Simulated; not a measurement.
Consider the redistribution: `[NH2][AlH][Cl]` + `CS[SiH2]S` → `[NH2][Al]([SH])[Cl]` + `CS[SiH3]`.

Computed with an electronic-structure code on PBE0-D4/def2-TZVP structures; ΔE is electronic, products minus reactants. CBS: MP2 limit from def2 TZ/QZ plus the TZ coupled-cluster correction, frozen cores. DFT in def2-TZVPP. One conformer a species, not always the lowest.

CCSD(T)/CBS gives -41.7 kJ/mol.

(1) Another level gave -38.8 kJ/mol. Which?
A. B97M-V/def2-TZVPP
B. HF/def2-TZVPP
C. PBE0-D4/def2-TZVPP
D. r2SCAN0/def2-TZVPP

Largest T1 diagnostic among the species: 0.011.

Answers

(1) C. PBE0-D4 -38.8, r2SCAN0 -42.9, HF/def2-TZVPP -49.1, B97M-V -32.4 kJ/mol.

From BLYP to BHLYP (50 % exact exchange), in def2-TZVPP and without D4, ΔE moves by −4.0 kJ/mol. Leaving LDA and LC-ωPBE aside and taking each functional with its dispersion term where it has one, the values, not all of them listed here, spread over 10.2 kJ/mol, from BHLYP-D4 to B97M-V. LDA lies +3.8 kJ/mol from PBE without D4.

CCSD(T)/CBS has its own doubt, a few kJ/mol and more with outer-core shells, so smaller differences from it don't rank the levels.

Wall-clock times of runs on species here (6 to 10 atoms): PBE0-D4/def2-TZVPP single point (4 runs), 1.1 to 4.4 s each; PBE0-D4/def2-TZVP vibrational analysis (4 runs), 23 s to 2.7 min each. They ran on 2 to 4 threads of AMD EPYC 7B13 or Arm Neoverse V2 (where recorded). Some hosts were shared, so the times are rough. The program was a development build.
